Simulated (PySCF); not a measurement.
Species: C₂H₃F₃O₂S.
SMILES with atom numbers: `[CH3:1][S:2](=[O:3])(=[O:4])[C:5]([F:6])([F:7])[F:8]` (hydrogens: H9, H10, H11 on C1)

The calculation used PBE0-D3(BJ)/def2-SVP geometry optimisation, gas phase in PySCF.

**Question.** Give the optimised bond lengths and angles.

**Answer.** 
```
                 bond  length (bohr)
                C1–S2          3.358
         S2=O3, S2=O4          2.744
                S2–C5          3.528
         C5–F6, C5–F8          2.492
                C5–F7          2.505
C1–H9, C1–H10, C1–H11          2.074
```

Bonds in one row agree within 0.02 bohr and their mean is given. A selection of angles:
```
   angle  degrees
C1–S2–O3    109.1
C1–S2–C5    101.7
O3–S2–O4    122.7
O3–S2–C5    106.1
S2–C5–F6    108.8
F6–C5–F7    109.8
```

Torsions: C1–S2–C5–F6 174° (antiperiplanar). The mirror-image conformer, all signs reversed, is as good.

S2 (sulfonyl sulfur) is distorted tetrahedral (angles from 101.7° to 122.7°). The C–S distances run from 1.777 Å (C1–S2, drawn single) to 1.867 Å (S2–C5, drawn single), a spread of 0.090 Å. Of the pairs four or more bonds apart, F7···H9 is among the closest relative to their van der Waals radii: 2.70 Å, 101 % of the sum of Bondi's values.

Point group: near Cs, missed by 0.21 Å at most; the miss may be what the optimiser left on a soft mode. Stationary, but not proved a minimum.

Time and hardware: the PBE0-D3(BJ)/def2-SVP geometry optimisation behind this (11 atoms in its input) took 68 s of wall time on one thread (processor not recorded).
